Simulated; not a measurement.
A set of 12 reactions (ligand exchange), with CCSD(T)/CBS values in kJ/mol:

```tsv
reaction	ΔE
`CO[SiH2][AlH2]` + H₂S → `[AlH2][SiH2]S` + CH₃OH	21.8
`C[O][AlH][Br]` + H₂S → `[SH][AlH][Br]` + CH₃OH	22.8
`C=CB[SiH2][SiH3]` + CH₃OH → `COB[SiH2][SiH3]` + `C=C`	-119.6
`O[SiH]([SiH3])S` + HCl → `O[SiH](S)Cl` + SiH₄	-112.8
`N[CH2][ZnH]` + `[SH][GaH2]` → `[ZnH][S][GaH2]` + CH₃NH₂	-148.4
`N[Si](N)([SiH3])Cl` + `OBCl` → `[SiH3]OBCl` + `N[SiH](N)Cl`	-91.0
`[Li][Br]` + `CNC` → `[Li][N](C)C` + HBr	216.7
`C=C[Si](C)(O)F` + `BN` → `BN[Si](C)(O)F` + `C=C`	-55.7
`CNBO` + `OCS` → `OBSCO` + CH₃NH₂	37.7
`OC(=S)O[SiH3]` + `N=C([SiH3])S` → `N=C([SiH3])S[SiH3]` + `OC(O)=S`	46.2
`C[N](C)[W]([OH])(=[S])=[S]` + H–F → `[OH][W]([F])(=[S])=[S]` + `CNC`	-7.6
`CC(F)[SiH2][SiH3]` + `BN[SiH2]C` → `BN([SiH3])[SiH2]C` + `CC(F)[SiH3]`	-40.2
```

Gas-phase electronic energies from the program, PBE0-D4/def2-TZVP geometries. CCSD(T)/CBS is the MP2 limit (def2-TZVPP, def2-QZVPP) plus CCSD(T) − MP2 in def2-TZVPP, frozen cores. This one scheme is used for every species. Functionals use def2-TZVPP. B3LYP here is the variant with VWN-RPA as its local correlation; programs differ in this. def2 core potentials past Kr. For Br, Ga, Li, W outer-core shells are correlated without core-valence functions, which leaves a few kJ/mol of doubt a bond. Scalar relativity is left out up to krypton. Each species was taken in one conformer, which may not be the lowest.

Q: Give the mean, mean absolute and largest difference (level minus CCSD(T)/CBS, kJ/mol) for: PBE0-D4, B3LYP-D4, ωB97X-V, ωB97M-V, r2SCAN, HF/def2-TZVPP, MP2/def2-TZVPP, SCS-MP2/def2-TZVPP, CCSD/def2-TZVPP, CCSD(T)/def2-TZVPP, HF/def2-QZVPP, MP2/def2-QZVPP, MP2/CBS(def2), CCSD/CBS(def2). (Best estimate.)

A: The calculation gave: 
| level | mean | mean absolute | largest |
| --- | --- | --- | --- |
| PBE0-D4 | 1.2 | 8.7 | 20.4 |
| B3LYP-D4 | 0.2 | 5.0 | -18.7 |
| ωB97X-V | -0.3 | 4.6 | -27.0 |
| ωB97M-V | -1.6 | 4.3 | -23.4 |
| r2SCAN | -1.4 | 5.5 | -29.9 |
| HF/def2-TZVPP | -3.6 | 17.5 | -46.7 |
| MP2/def2-TZVPP | 0.0 | 5.1 | 19.3 |
| SCS-MP2/def2-TZVPP | -0.6 | 5.3 | -11.7 |
| CCSD/def2-TZVPP | 0.8 | 3.3 | -7.0 |
| CCSD(T)/def2-TZVPP | 0.9 | 2.3 | -6.7 |
| HF/def2-QZVPP | -3.9 | 18.4 | -47.8 |
| MP2/def2-QZVPP | -0.6 | 4.5 | 18.7 |
| MP2/CBS(def2) | -0.9 | 4.6 | 18.9 |
| CCSD/CBS(def2) | -0.1 | 2.6 | -7.3 |

The largest T1 diagnostic in the set is 0.022, for `[OH][W]([F])(=[S])=[S]` (customary mark 0.02).

CCSD(T)/CBS is a level of theory with its own doubt, and the functionals carry their triple-zeta basis error, so these figures describe this set and don't rank the functionals.

Wall times of runs on species here (2 to 15 atoms): PBE0-D4/def2-TZVPP single point (42 runs), 0.15 to 5.5 s each on 2 to 4 threads, plus one NVIDIA H100 GPU for 4 of the runs; wB97X-V/def2-TZVPP single point (42 runs), 0.4 to 14 s each on 2 to 4 threads, plus one NVIDIA H100 GPU for 4 of the runs; MP2/def2-QZVPP single point (28 runs), 3 to 47 s each on 2 to 4 threads, plus one NVIDIA H100 GPU for 4 of the runs; PBE0-D4/def2-TZVP vibrational analysis (34 runs), 1.2 s to 3.8 min each on 2 to 4 threads, plus one NVIDIA H100 GPU for 2 of the runs. They ran on various AMD EPYC, Arm Neoverse and Intel Xeon processors (where recorded). Some hosts and some GPUs were shared, so the times are rough. The program was a development build.
